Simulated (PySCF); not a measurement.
CH6AlCl2N, neutral, multiplicity 1. Atoms are numbered in the order given.

```xyz
11

Al     0.1333    -0.3042     0.0000
Cl     0.2914     0.8571     1.7979
Cl     0.2914     0.8571    -1.7979
C      0.8771    -2.1025     0.0000
H      1.9789    -2.0649     0.0000
H      0.5789    -2.6773    -0.8929
H      0.5789    -2.6773     0.8929
N     -1.8960    -0.5122     0.0000
H     -2.2720    -0.0439    -0.8273
H     -2.2720    -0.0439     0.8273
H     -2.2244    -1.4788     0.0000
```
Charge 0, spin multiplicity 1.

Geometry optimised at PBE0-D3(BJ)/def2-SVP. The structure was generated by enumeration; whether it is a known compound was not checked.

Method: PySCF with B3LYP/def2-TZVP.

Symmetry labels are those of the subgroup Cs that the program uses (full group Cs).

Computed valence orbital energies around the gap with their symmetry:
```
orbital  symmetry  energy (eV)
-------  --------  -----------
HOMO−7         A'       -10.67
HOMO−6         A'       -10.16
HOMO−5         A"        -9.41
HOMO−4         A'        -8.85
HOMO−3         A'        -8.44
HOMO−2         A"        -8.26
HOMO−1         A"        -8.00
HOMO           A'        -7.71
LUMO           A'        -0.69
LUMO+1         A'         0.85
LUMO+2         A'         1.20
LUMO+3         A"         1.47
```
